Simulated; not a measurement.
The same ligand exchange along the group B, Al, Ga, In.

Computed with an electronic-structure code on PBE0-D4/def2-TZVP structures; ΔE is electronic, products minus reactants. CBS: MP2 limit from def2 TZ/QZ plus the TZ coupled-cluster correction, frozen cores. This one scheme is used for every species. DFT in def2-TZVPP. B3LYP here is the variant with VWN-RPA as its local correlation; programs differ in this. Elements past krypton have def2 core potentials. For Ga, In outer-core shells are correlated without core-valence functions, which leaves a few kJ/mol of doubt a bond. Scalar relativity is left out up to krypton. Each species was taken in one conformer, which may not be the lowest.

```csv
reaction,B2PLYP (kJ/mol),PBE-D4 (kJ/mol),B3LYP-D4 (kJ/mol)
`CCB(F)F` + H₂S → `FB(F)S` + `CC`,-55,-58,-55
`C[CH2][Al]([F])[F]` + H₂S → `[F][Al]([F])[SH]` + `CC`,-116,-111,-113
`C[CH2][Ga]([F])[F]` + H₂S → `[F][Ga]([F])[SH]` + `CC`,-90,-86,-87
`C[CH2][In]([F])[F]` + H₂S → `[F][In]([F])[SH]` + `CC`,-94,-90,-92
```

(1) Give the CCSD(T)/CBS values in the same order. (Estimate.)

Largest T1 diagnostic: 0.016, for `[F][In]([F])[SH]`.

Results:

(1) The program gave: -51, -116, -83, -90 kJ/mol.

Wall times of runs on species here (3 to 10 atoms): PBE-D4/def2-TZVPP single point (10 runs), 0.2 to 2.6 s each; PBE0-D4/def2-TZVP vibrational analysis (10 runs), 2.9 s to 2.6 min each. They ran on 2 to 4 threads of various AMD EPYC and Arm Neoverse processors (where recorded). Some hosts were shared with other jobs. The program was a development build.
